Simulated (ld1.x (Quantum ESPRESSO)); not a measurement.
## Configuration tests for mercury (Hg) (PAW)

ld1.x (Quantum ESPRESSO) 7.5 input, shortened:

```
&input
   title='Hg', zed=80., rel=1, dft='PBESOL', iswitch=3,
   config='[Xe] 4f14 5d10 6s1.75 6p0.25'
 /
 &inputp
   pseudotype=3, lpaw=.true., tm=.true., lloc=-1, rcloc=1.95,
   nlcc=.true., new_core_ps=.true., rcore=1.00,
   which_augfun='PSQ', rmatch_augfun_nc=.true.
 /
6
6S  1  0   1.75   0.00  1.85  1.95  0.0
6S  1  0   0.00  -0.15  1.85  1.95  0.0
6P  2  1   0.25   0.00  2.25  2.70  0.0
6P  2  1   0.00   1.20  2.25  2.70  0.0
5D  3  2  10.00   0.00  2.15  2.35  0.0
5D  3  2   0.00  -0.45  2.15  2.35  0.0
 &test
   configts(1)='5d10 6s1.75 6p0.25'
 /
```

Energies are relative to the spin-unpolarised reference configuration 5d10 6s1.75 6p0.25; without spin polarisation the order of configurations can differ from experiment.

```csv
valence configuration,charge,ΔE all-electron (eV),error AE − PS (meV)
5d10 6s2 6p0,0,-1.482,+0.4
5d10 6s1 6p0,+1,9.258,-4.6
5d10 6s0 6p0,+2,28.262,-15
5d10 6s0 6p2,0,11.229,-3.8
5d9 6s2 6p1,0,8.932,+8.4
5d9 6s0 6p0,+3,63.816,-13
5d10 6s0 6p1,+1,16.766,-7.0
```

Levels in the configuration 5d10 6s1 6p0:

```csv
level,all-electron (eV),pseudo (eV)
5d,-18.875,-18.868
6s,-14.761,-14.764
```

Note: ghost state, extra bound levels that the all-electron valence spectrum of the same l lacks: s at -57.5 eV. A true bound ghost makes a file unfit for plane-wave use.

Cost: the calculation behind this took 3.2 s of wall time on one thread (processor not recorded).
